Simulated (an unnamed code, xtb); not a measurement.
**C4H7FSSi: which of two isomers lies lower**

Structure X is `F[Si@@H]1C=CSCC1`, a singlet and structure Y is `CSC1=C[Si@H](F)C1`, a singlet. Both are isolated molecules in the gas phase, relaxed with PBE0-D3(BJ)/def2-SVP; the shapes shown needn't be the lowest conformers.

X (Å):

| atom | x (Å) | y (Å) | z (Å) |
| --- | --- | --- | --- |
| C | -0.5842 | 1.9917 | -0.7417 |
| C | 0.4694 | 1.9582 | -1.5846 |
| C | 2.2248 | 2.5631 | 0.5008 |
| C | 1.4027 | 1.6977 | 1.4491 |
| F | -1.2757 | 0.6818 | 1.6849 |
| S | 2.1748 | 2.0509 | -1.2429 |
| Si | -0.4220 | 1.9435 | 1.0972 |
| H | -0.9748 | 3.1463 | 1.7849 |
| H | -1.5742 | 1.9449 | -1.2103 |
| H | 0.3136 | 1.8583 | -2.6669 |
| H | 3.2978 | 2.5395 | 0.7471 |
| H | 1.9106 | 3.6212 | 0.5411 |
| H | 1.6566 | 0.6326 | 1.3152 |
| H | 1.6402 | 1.9579 | 2.4937 |

Y (Å):

```xyz
14

C     2.2517    3.2507   -0.8025
C     0.8790    0.9236   -0.3252
C     0.1592    1.5163    0.6709
C     0.4121   -0.5142   -0.4961
F    -0.8909   -0.8324    2.1824
S     2.1316    1.5409   -1.3571
Si   -0.8774    0.0077    0.7864
H     1.2932    3.7726   -0.9370
H     2.5617    3.3007    0.2512
H     3.0165    3.7331   -1.4258
H     0.2558    2.5350    1.0460
H    -2.3057    0.0688    0.3684
H     1.1579   -1.2490   -0.1541
H     0.0967   -0.7727   -1.5192
```

Energies in hartree; the thermal terms are from GFN2-xTB frequencies at re-optimised GFN2-xTB minima (ideal gas, soft modes damped towards free rotors, one conformer each, 298.15 K, 1 atm) and include the zero-point energy:

```
                              X           Y
E, CCSD(T)/def2-SVP  −942.132518  −942.108819
    E, MP2/def2-SVP  −942.036678  −942.015006
  E, MP2/def2-TZVPP  −942.834490  −942.814644
  zero-point energy     0.099139     0.097422
       H(298 K) − E     0.108097     0.107297
       G(298 K) − E     0.066290     0.063237
```

Q: Correct the CCSD(T) difference for the basis set by the MP2 change, then work out ΔE, ΔE₀, ΔH and ΔG for X → Y in kJ/mol (1 Eh = 2625.50 kJ/mol) and the equilibrium ratio [Y]/[X].

A: 1. Differences Y − X: CCSD(T) +0.023699, MP2 in the small set +0.021672, MP2 in the large set +0.019846 Eh.
2. ΔE = +0.023699 + (+0.019846 − (+0.021672)) = +0.021873 Eh = +57.43 kJ/mol.
3. ΔE₀ = ΔE + ΔZPE = +0.021873 + (−0.001717) Eh = +52.92 kJ/mol.
4. ΔH = ΔE + (−0.000800) Eh = +55.33 kJ/mol.
5. ΔG = ΔE + (−0.003053) Eh = +49.41 kJ/mol, so ΔS = (ΔH − ΔG)/T = +19.8 J/(mol K).
6. kT = 0.9442 mEh, so K = [Y]/[X] = exp(−ΔG/kT) = exp(−19.93) ≈ 2.2 × 10^−9.

Structure X is favoured at this temperature. An error of 4 kJ/mol in ΔG would change K by a factor of 5. Mirror images and further conformers aren't counted.

As drawn, both hold the same kinds of bond in the same numbers. Structure X has 0 methyl groups, Y 1. Structure X has a 6-membered ring, Y a 4-membered ring.

Other levels gave ΔE = +79.3 (GFN2-xTB); +107.7 (HF/STO-3G, GFN2-xTB geometries); +69.4 (r2SCAN-D4/def2-SVP, GFN2-xTB geometries); +61.9 (PBE0-D3(BJ)/def2-SVP); +65.5 (HF/def2-SVP); +56.9 (MP2/def2-SVP); +62.2 (CCSD(T)/def2-SVP) kJ/mol. The correlated steps freeze 15 core orbitals. Programs: unnamed code, xtb 6.7.1.

Wall times with 14 atoms in the input: unnamed code (10 runs), 0.22 to 28 s each. They ran on 4 threads of Arm Neoverse V1. The times give a sense of scale. The hosts were shared with other jobs. The unnamed code was a development build.
